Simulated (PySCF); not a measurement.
## Continuum solvent and chemical shifts

Geometry (Å), atoms numbered from 1 in this order:
```xyz
21

C     2.757   -0.682   -0.567
C     1.632   -0.438    0.408
O     0.560    0.154   -0.291
C    -0.592    0.432    0.455
C    -1.812    0.210   -0.424
C    -1.929   -1.227   -0.898
C    -0.522    1.863    0.962
F     0.523    2.013    1.810
F    -1.647    2.173    1.646
H     3.613   -1.149   -0.059
H     3.092    0.266   -1.012
H     2.429   -1.345   -1.381
H     1.966    0.214    1.233
H     1.297   -1.393    0.861
H    -0.654   -0.223    1.348
H    -1.735    0.888   -1.292
H    -2.707    0.514    0.140
H    -2.047   -1.919   -0.049
H    -2.796   -1.360   -1.561
H    -1.026   -1.523   -1.451
H    -0.397    2.583    0.133
```

GIAO PBE0/pcSseg-1 in PySCF on one PBE0-D3(BJ)/def2-SVP conformer, non-relativistic, equivalent nuclei averaged. Solvents enter as an IEF-PCM continuum (tetrahydrofuran with ε = 7.4, methanol with ε = 32.6) around the gas-phase geometry. Shifts are referred to TMS, CFCl3 computed in the same medium.

Gas phase, δ in ppm: C7 123.1, C4 81.3, C2 68.9, C5 25.5, C1 17.1, C6 11.2, F8 -139.6, F9 -141.1, H21 5.35, H13 3.90, H14 3.15, H15 2.68, H17 1.41, H10/H11/H12 1.22. Dipole moment 1.44 D.

**Question.** How does each δ change in the continuum?

**Answer.** 
| atoms | environment | Δδ, tetrahydrofuran | Δδ, methanol |
| --- | --- | --- | --- |
| C7 | sp3 CH bonded to 2 F | +1.3 | +1.6 |
| C4 | sp3 CH bonded to O | +0.3 | +0.3 |
| C2 | sp3 CH2 bonded to O | +0.8 | +0.9 |
| C5 | sp3 CH2 | +0.6 | +0.7 |
| C1 | methyl carbon | +0.3 | +0.4 |
| C6 | methyl carbon | +0.3 | +0.4 |
| F8 | fluorine of a CF2 group | -1.4 | -1.7 |
| F9 | fluorine of a CF2 group | -1.7 | -1.9 |
| H21 | hydrogen on an sp3 CH bonded to 2 F | +0.18 | +0.22 |
| H13 | hydrogen on an sp3 CH2 bonded to O | -0.06 | -0.07 |
| H14 | hydrogen on an sp3 CH2 bonded to O | +0.14 | +0.18 |
| H15 | hydrogen on an sp3 CH bonded to O | +0.21 | +0.26 |
| H17 | hydrogen on an sp3 CH2 | 0.00 | 0.00 |
| H10/H11/H12 | hydrogen on a methyl carbon | 0.00 | 0.00 |

Changes are relative to the gas phase. The dipole moment becomes 1.59 D in tetrahydrofuran, 1.60 D in methanol.

**Question.** Which nuclei move most (in ppm), and what does the model miss?

**Answer.** F9 (fluorine of a CF2 group, -1.9 ppm) in methanol. A continuum only polarises the solute; specific hydrogen bonds, the anisotropy of aromatic solvents and changes of geometry or conformer are outside it.

Timing: 3 timed runs behind this (PBE0/pcSseg-1 NMR shielding; inputs of 21 atoms) took 67 to 83 s of wall time each, on one thread of Arm Neoverse N1. The hosts were shared with other jobs.
